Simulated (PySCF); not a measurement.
# Indirect couplings

Bonds: Cu1-C2 1.922 Å, C2-N3 1.353 Å, C2-N6 1.353 Å, N3-C4 1.378 Å, C4-C5 1.359 Å, C5-N6 1.378 Å. Cu1 carries H11; N3 carries H7; C4 carries H8; C5 carries H9; N6 carries H10.

Method: PBE/pcJ-1 (pcSseg-1 on Cu) (spin–dipole term only in couplings to heteroatoms)//PBE0-D3(BJ)/def2-SVP, PySCF 2.14.0 with density-fitted response routines; isolated molecule, single conformer, non-relativistic. Couplings are averaged over pairs made equivalent by symmetry, fast rotation or ring inversion, so a value needn't be that of the named pair in this geometry, while other rotamers aren't included; one pair stands for each set, and the list holds those of at least 0.8 Hz over up to four bonds.

Isotopes: $^{13}$C, $^{1}$H, $^{15}$N.

```csv
pair,bonds,J (Hz)
"N3, C4",1,-7.6
"N3, H7",1,?
"C4, C5",1,77.4
"C4, H8",1,188.7
"C2, C4",2,?
"C2, H7",2,?
"C2, H11",2,56.0
"N3, C5",2,-5.1
"N3, N6",2,?
"N3, H8",2,-3.6
"C4, H7",2,7.4
"C4, H9",2,13.0
"C2, H8",3,2.6
"N3, H9",3,-5.1
"N3, H10",3,-7.6
"C4, H10",3,5.9
"H7, H8",3,?
"H8, H9",3,2.2
"C4, H11",4,?
"H7, H9",4,1.7
"H7, H10",4,?
```

Question: Estimate the withheld couplings, with signs.

Answer: 
- $^{1}J$(N3,H7) = -98.8 Hz (bond length 1.012 Å)
- $^{2}J$(C2,C4) = -2.6 Hz (angle at N3 113°)
- $^{2}J$(C2,H7) = 14.1 Hz (angle at N3 122°)
- $^{2}J$(N3,N6) = 1.0 Hz (angle at C2 102°)
- $^{3}J$(H7,H8) = 2.6 Hz (dihedral angle 1°)
- $^{4}J$(C4,H11) = 1.9 Hz
- $^{4}J$(H7,H10) = 2.1 Hz

The PBE/pcJ-1 Cu:pcSseg-1 indirect spin-spin coupling run behind this (11 atoms in its input) took 40 s of wall time on one thread of Arm Neoverse V1, with a peak memory of 0.74 GiB. The host was shared with other jobs, which can slow a run.
